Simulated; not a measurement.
A nudged elastic band was laid between two geometries of CH2BOSb (6 atoms, charge 0, multiplicity 1).

Level of theory: RKS PBE0-D4/def2-SVP.

- movable images: 5
- climbing image: yes
- spring: 5.0 eV/Å²
- optimiser: quadratic models (default)
- start path: IDPP
- force threshold: 0.05 eV/Å
- iteration limit: 57
- end points: relaxed

Image 0:

```xyz
6
Properties=species:S:1:pos:R:3
B 1.916 -2.096 0.865
C 0.653 -1.377 0.495
O -0.189 -0.527 0.711
Sb -0.155 1.555 -0.253
H -0.370 0.789 -1.772
H -1.855 1.655 -0.046
```

Image 6:

```xyz
6
Properties=species:S:1:pos:R:3
B 1.680 -2.285 0.319
C 0.824 -1.183 0.870
O -0.161 -0.473 0.808
Sb -0.167 1.582 -0.220
H -0.300 0.727 -1.700
H -1.876 1.633 -0.076
```

Q: What changes between the two ends?

A: No bond is made or broken.

Q: Give the energies along the band, and the barrier.

A: The forces met the threshold. The highest image is number 4 of 0 to 6, 7.2 kJ/mol above the ends, which have the same energy within 2 meV. A vibrational analysis at the climbing image gives one clearly imaginary mode, 296i cm⁻¹: a first-order saddle point.

| image | path coordinate (Å) | energy (kJ/mol) |
| --- | --- | --- |
| 0 | 0.00 | 0.0 |
| 1 | 0.19 | 0.1 |
| 2 | 0.38 | 0.2 |
| 3 | 0.57 | 2.7 |
| 4 | 0.77 | 7.2 |
| 5 | 0.99 | 1.9 |
| 6 | 1.20 | 0.0 |

Q: What is the geometry of the highest image?

A: 
```xyz
6
Properties=species:S:1:pos:R:3
B 1.806 -2.392 0.560
C 0.771 -1.256 0.666
O -0.105 -0.466 0.837
Sb -0.223 1.694 -0.261
H -0.320 0.787 -1.712
H -1.928 1.633 -0.090
```

Q: What are the harmonic wavenumbers there?

A: 296i, 36, 76, 146, 283, 437, 503, 854, 868, 1841, 1973, 1983 cm⁻¹.

Time of the run: 4.5 min on 1 thread of Arm Neoverse V2 (shared host), peak memory 0.25 GiB.
